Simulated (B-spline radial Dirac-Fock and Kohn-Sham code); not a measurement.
# What relativity does to the binding energies of Np³⁸⁺

System: neptunium as Np³⁸⁺, [Kr] 4d10 4f9.

Both columns are ΔSCF binding energies of the configuration average from a radial atomic solver: non-relativistic Hartree-Fock with a point nucleus, and Dirac-Fock with a finite nucleus and the Coulomb interaction alone, averaged over the two j levels with weights 2j+1.

```
shell  Hartree-Fock (eV)  Dirac-Fock (eV)  shift (eV)  shift (%)
   1s           104749.6         120872.2   +16122.65     +15.39
   2s            19493.7          23967.4    +4473.66     +22.95
   2p            18887.7          20444.9    +1557.28      +8.24
   3s             5991.5           7167.5    +1176.07     +19.63
   3p             5697.2           6161.7     +464.47      +8.15
   3d             5155.9           5146.7       -9.19      -0.18
   4s             2454.7           2811.9     +357.21     +14.55
   4p             2316.0           2461.7     +145.68      +6.29
   4d             2060.8           2069.4       +8.54      +0.41
   4f             1727.0           1703.5      -23.48      -1.36
```

Relativity binds 1s, 2s, 2p, 3s, 3p, 4s, 4p, 4d more strongly, among those listed most of all 2s in relative terms, and 3d, 4f more weakly, because the contracted s and p shells screen the nucleus better.

Values without a named source are computed, but for edge energies of neutral atoms, which are taken from tables.
